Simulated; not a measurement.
TaS(OiPr)3 (C9H21O3STa), relaxed as a singlet with RKS PBE-D4/def2-SVP, starting from the GFN2-xTB geometry. Force threshold 0.03 eV/Å.

In the def2 sets Ta takes a core potential; there is no spin–orbit coupling.

Start:

```
atom    x (Å)    y (Å)    z (Å)
 Ta1   0.2782  -0.3806  -0.3896
  S2  -0.4579  -2.5212  -0.2889
  O3  -0.6859   0.2889  -1.7739
  C4  -1.7390   0.4920  -2.6629
  C5  -2.6427   1.6139  -2.1403
  C6  -2.5195  -0.8158  -2.8226
  H7  -1.3178   0.7901  -3.6398
  H8  -3.0279   1.3340  -1.1609
  H9  -3.4735   1.7776  -2.8211
 H10  -2.0760   2.5375  -2.0424
 H11  -1.8503  -1.6032  -3.1637
 H12  -2.9251  -1.1133  -1.8568
 H13  -3.3275  -0.6914  -3.5382
 O14   2.0809  -0.6221  -0.4942
 C15   3.3916  -0.1872  -0.3508
 C16   3.7648  -0.1830   1.1355
 C17   3.5286   1.2135  -0.9597
 H18   4.0549  -0.8850  -0.8911
 H19   3.0904   0.4830   1.6735
 H20   4.7897   0.1518   1.2719
 H21   3.6580  -1.1867   1.5410
 H22   3.2366   1.1885  -2.0085
 H23   2.8734   1.9037  -0.4282
 H24   4.5547   1.5640  -0.8850
 O25  -0.2978   0.2737   1.2309
 C26  -0.9667   0.0711   2.4440
 C27  -0.2262  -0.9934   3.2588
 C28  -2.4079  -0.3630   2.1612
 H29  -0.9696   1.0267   2.9981
 H30  -0.1920  -1.9164   2.6811
 H31  -0.7368  -1.1725   4.2011
 H32   0.7921  -0.6670   3.4614
 H33  -2.9226   0.4081   1.5910
 H34  -2.3888  -1.2826   1.5770
 H35  -2.9421  -0.5335   3.0918
```

```tsv
step	energy (eV)	largest force component (eV/Å)	SCF passes
1	-28172.3668	3.929	25
2	-28173.0319	0.692	26
3	-28173.1162	0.289	23
4	-28173.1266	0.123	22
5	-28173.1300	0.041	23
6	-28173.1311	0.047	23
7	-28173.1352	0.112	22
8	-28173.1373	0.188	22
9	-28173.1417	0.132	23
10	-28173.1525	0.154	21
11	-28173.1592	0.258	29
13	-28173.1881	0.166	27
15	-28173.2104	0.176	21
17	-28173.2260	0.056	22
19	-28173.2302	0.055	22
21	-28173.2333	0.072	22
23	-28173.2374	0.154	22
25	-28173.2401	0.158	22
27	-28173.2441	0.123	22
29	-28173.2470	0.051	23
31	-28173.2484	0.076	22
33	-28173.2497	0.008	23
34	-28173.2501	0.018	22
```

Force components are those of the run's own axes.

End:

```xyz
35

Ta    0.0375    0.0770   -0.2982
S    -0.3256   -2.0958   -0.2635
O    -0.9627    0.8743   -1.7078
C    -2.0673    0.6919   -2.6007
C    -3.3292    0.3690   -1.8010
C    -1.7255   -0.3780   -3.6349
H    -2.2013    1.6714   -3.1152
H    -3.2057   -0.5981   -1.2691
H    -4.2105    0.2898   -2.4689
H    -3.5317    1.1608   -1.0514
H    -0.8052   -0.1052   -4.1895
H    -1.5575   -1.3541   -3.1339
H    -2.5511   -0.4943   -4.3656
O     1.8954    0.3857   -0.5676
C     3.2026   -0.1875   -0.4779
C     3.4493   -0.6931    0.9419
C     4.2183    0.8565   -0.9314
H     3.2291   -1.0551   -1.1779
H     3.4078    0.1478    1.6655
H     4.4457   -1.1727    1.0218
H     2.6812   -1.4417    1.2238
H     3.9861    1.2079   -1.9557
H     4.2022    1.7324   -0.2510
H     5.2421    0.4313   -0.9310
O    -0.5134    0.7979    1.3724
C    -1.0669    0.5056    2.6600
C    -0.1361   -0.4371    3.4191
C    -2.4795   -0.0510    2.4977
H    -1.1163    1.4818    3.1946
H    -0.0614   -1.4085    2.8876
H    -0.5165   -0.6250    4.4433
H     0.8800   -0.0018    3.5003
H    -3.1164    0.6579    1.9318
H    -2.4488   -1.0135    1.9463
H    -2.9491   -0.2267    3.4865
```

By distances, no bond broke or formed. The bond that changes most is Ta1–O3, from 1.81 to 1.90 Å (atoms count from 1).

The force fell under the threshold at step 30, but the optimiser went on. No frequencies were taken in this run, so the end may be a saddle point.

Run time 2.1 min (2 threads of AMD EPYC 7R13 on a shared host and a share (18 GiB) of an NVIDIA H100 80GB HBM3), peak host memory 1 GiB.
